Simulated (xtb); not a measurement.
xtb input (GFN2-xTB):

```bash
xtb mol.xyz --gfn 2 --sp --chrg 1 --uhf 0
```
mol.xyz:
```
3

Ba    -0.00000000    -0.00000000    -0.31928863
O      0.00000000     0.00000000     1.88015449
H      0.00000000     0.00000000     2.83892715
```

From its output:

```
[ERROR] Program stopped due to fatal error
-3- Single point calculation terminated
-2- xtb_calculator_singlepoint: Electronic structure method terminated
-1- scf: Self consistent charge iterator did not converge
########################################################################
```

Convergence was not reached.
